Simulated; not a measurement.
One change: `C[Si](C)(C)[Al]([F])[Cl]` becomes `[CH3][Zn][S][Si](C)(C)C`.

PBE0-D4/def2-TZVP geometries, multiplicity 1. Each molecule was computed in one conformer, which needn't be the lowest.

Scalar relativity is left out up to krypton.

| property | `C[Si](C)(C)[Al]([F])[Cl]` |
| --- | --- |
| HOMO–LUMO gap (B3LYP/def2-TZVPP) / eV | 5.89 |
| HOMO energy (ωB97M-V/def2-TZVPP) / eV | -9.54 |
| HOMO energy (PBE/def2-TZVPP) / eV | -6.44 |
| size of the dipole moment (PBE/def2-TZVPP) / D | 3.18 |
| size of the dipole moment (ωB97M-V/def2-TZVPP) / D | 3.14 |
| HOMO–LUMO gap (PBE/def2-TZVPP) / eV | 4.39 |

Task: Give the same properties after the change, and the shifts. (An estimate is asked.)

Result: the program gave:
| property | `[CH3][Zn][S][Si](C)(C)C` | shift |
| --- | --- | --- |
| HOMO–LUMO gap (B3LYP/def2-TZVPP) / eV | 6.13 | 0.24 |
| HOMO energy (ωB97M-V/def2-TZVPP) / eV | -9.02 | 0.52 |
| HOMO energy (PBE/def2-TZVPP) / eV | -5.69 | 0.75 |
| size of the dipole moment (PBE/def2-TZVPP) / D | 1.57 | -1.61 |
| size of the dipole moment (ωB97M-V/def2-TZVPP) / D | 1.55 | -1.59 |
| HOMO–LUMO gap (PBE/def2-TZVPP) / eV | 4.69 | 0.30 |

With PBE0 the HOMO rises by 0.70 eV and the LUMO rises by 1.08 eV, so the gap widens by about 0.38 eV. PBE moves the HOMO by 0.75 eV and ωB97M-V by 0.52 eV. Dipoles are sizes alone; their direction can turn.

B3LYP here is the variant with VWN-RPA as its local correlation; programs differ in this.

Positive LUMOs are unbound, so they and the gaps depend on the basis.

Wall times of runs on species here (16 to 19 atoms): PBE0-D4/def2-TZVPP single point (2 runs), 3.9 to 7.5 s each; B97M-V/def2-TZVPP single point (2 runs), 6.5 to 9 s each; wB97M-V/def2-TZVPP single point (2 runs), 8 to 10 s each; PBE0-D4/def2-TZVP relaxation (2 runs), 28 to 44 s each; PBE0-D4/def2-TZVP vibrational analysis, 2.3 min. They ran on one NVIDIA H100 GPU, with 2 threads of AMD EPYC 7R13 (where recorded). Some hosts and some GPUs were shared with other jobs. The program was a development build.
